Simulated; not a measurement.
Ideal-gas functions of C2H3Cl2Si (`[CH]=C[SiH](Cl)Cl`) radical at 800 K and 1 bar, from a frequency run at PBE0-D4/def2-TZVP.

Molar mass 126.04 g/mol, point group Cs (symmetry number 1), electronic degeneracy 2, moments of inertia 209.55, 232.648, 412.143 u Å². Harmonic wavenumbers (cm⁻¹, unscaled): 65, 173, 176, 181, 304, 518, 549, 609, 688, 786, 797, 853, 856, 1145, 1651, 2287, 3050, 3249.

Use S(trans) = R[1.5 ln M + 2.5 ln T − 1.1517]; rotational temperatures θ = 24.2544 K / I; S(rot) = R[ln(√π/σ · √(T³/θAθBθC)) + 1.5]; for each mode x = 1.438777 ν̃/T, S = R[x/(eˣ − 1) − ln(1 − e⁻ˣ)] and H = RT x/(eˣ − 1); 1 cm⁻¹ = 0.0119627 kJ/mol; R = 8.31446 J/(mol·K).

By hand: the entropy, in J/(mol·K).

Translation 189.7. Rotation: θ = 0.1157, 0.1043, 0.0588 K, giving 130.7. Vibration, mode by mode: 26.17, 18.06, 17.91, 17.68, 13.44, 9.20, 8.75, 7.96, 7.05, 6.10, 6.00, 5.53, 5.50, 3.64, 1.77, 0.71, 0.22, 0.17, in all 155.8. Electronic 5.8. Sum 482.0 J/(mol·K).

By hand: H − E and G − E in kJ/mol, counted from the electronic energy.

Zero-point energy ½ × 17937 × 0.0119627 = 107.3; thermal vibration 58.6; translation, rotation and pV give 4 RT = 26.6. H − E = 192.5 kJ/mol, and G − E = 192.5 − 800 × 482.0/1000 = -193.1 kJ/mol.

Vibration gives 32 % of the entropy, 26.2 J/(mol·K) of it from the mode under 150 cm⁻¹: soft modes count most, and the harmonic formula is weakest for them. The sum counts one conformer and one mirror image; others add a mixing term.

Wall-clock times of runs on this molecule (8 atoms): PBE0-D4/def2-TZVP relaxation, 38 s; PBE0-D4/def2-TZVP vibrational analysis, 2.3 min. They ran on 4 threads of Arm Neoverse V2. The hosts were shared, and the program was a development build.
